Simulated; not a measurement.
The numbers below are computed, except where a source is named.
The magnesium ion Mg3+, 9 electrons, occupied as [He] 2s1.75 2p5 3p0.25 (fractional occupations, a model configuration). Level of theory: non-relativistic Kohn-Sham, LDA (Slater exchange, Perdew-Wang correlation), spin-polarised, spherical densities, point nucleus; open shells are filled with parallel spins first (a radial shooting solver on a logarithmic mesh with Libxc functionals).

Radial electron density D(r) = 4 pi r^2 rho(r):

```
   r/bohr * D(r) (the largest magnitude, 13.2, reaches the edge; | marks zero)
 0.005305 |*
 0.006744 | *
 0.008573 |  *
  0.01081 |    *
  0.01374 |       *
  0.01747 |          *
  0.02221 |               *
  0.02824 |                      *
   0.0359 |                              *
  0.04563 |                                       *
  0.05801 |                                               *
  0.07316 |                                                     *
    0.093 |                                                      *
   0.1182 |                                                  *
   0.1503 |                                         *
   0.1911 |                                 *
   0.2429 |                             *
   0.3088 |                                *
   0.3925 |                                      *
    0.495 |                                         *
   0.6293 |                                    *
      0.8 |                        *
    1.017 |            *
    1.293 |    *
    1.644 | *
    2.089 |*
    2.656 *
     3.35 *
    4.258 *
    5.413 *
```

D(r) has 2 maxima, at r = 0.0879, 0.483 bohr, and minima at 0.245 bohr, inside which lie 2.23 electrons.

The run behind this took 0.09 s (wall time) on one thread (processor not recorded).
